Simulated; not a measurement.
Values are calculated unless marked as measured or tabulated.
All-electron atom: Mg in [Ne] 3s2.

Code: a radial shooting solver on a logarithmic mesh with Libxc functionals. Model: scalar-relativistic Kohn-Sham, PBE, spin-unpolarised, spherical densities, point nucleus.

Energy parts (eV):
| part | energy |
|---|---|
| total | -5449.892 |
| kinetic | 5456.198 |
| electron-nucleus | -13072.021 |
| Hartree | 2610.482 |
| exchange-correlation | -444.550 |

Orbitals (lengths in bohr, moments of r in powers of bohr):
\begin{tabular}{lrrr}
orbital & occ. & eigenvalue (eV) & <r^2> \\ \hline
1s & 2 & -1259.651 & 0.02300 \\
2s & 2 & -79.8455 & 0.5856 \\
2p & 6 & -46.6138 & 0.6113 \\
3s & 2 & -4.7055 & 11.65 \\
\end{tabular}

The highest occupied level is 3s at -4.705 eV. Summed over all electrons, <r^2> = 28.19 bohr^2, which gives a Langevin (diamagnetic) susceptibility term of -22.3 x 10^-6 cm^3/mol. The density falls to 0.001 e/bohr^3 at r = 4.52 bohr.

The run behind this needed 0.06 s of wall time on one thread (processor not recorded).
